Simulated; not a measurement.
Values are calculated unless marked as measured or tabulated.
All-electron atom: neutral molybdenum in [Ar] 3d10 4s2 4p5.5 4d5 5s1.5 (fractional occupations, a model configuration). Code: a radial shooting solver on a logarithmic mesh with Libxc functionals. Model: Dirac Kohn-Sham, AM05, spin-unpolarised, spherical densities, finite nucleus; open shells are shared between the two j in proportion to 2j + 1; Fermi nuclear charge, rms radius 4.4091 fm.

Spin-orbit splittings of the eigenvalues, e(l+1/2) - e(l-1/2), with zeta = 2 splitting/(2l+1) and mean radii in bohr:

2p: occ. 6; splitting (eV) 106.4; zeta (eV) 70.90; <r> j=l-1/2 0.1308; <r> j=l+1/2 0.1354
3p: occ. 6; splitting (eV) 17.53; zeta (eV) 11.69; <r> j=l-1/2 0.4237; <r> j=l+1/2 0.4342
3d: occ. 10; splitting (eV) 3.324; zeta (eV) 1.330; <r> j=l-1/2 0.4132; <r> j=l+1/2 0.4167
4p: occ. 5.5; splitting (eV) 2.545; zeta (eV) 1.696; <r> j=l-1/2 1.208; <r> j=l+1/2 1.239
4d: occ. 5; splitting (eV) 0.2264; zeta (eV) 0.09057; <r> j=l-1/2 1.869; <r> j=l+1/2 1.895
5p: occ. 0; splitting (eV) 0.1117; zeta (eV) 0.07444; <r> j=l-1/2 4.980; <r> j=l+1/2 5.164

Time and hardware: the calculation behind this took 0.12 s of wall time on one thread of Arm Neoverse V2. The host was shared with other jobs, which can slow a run.
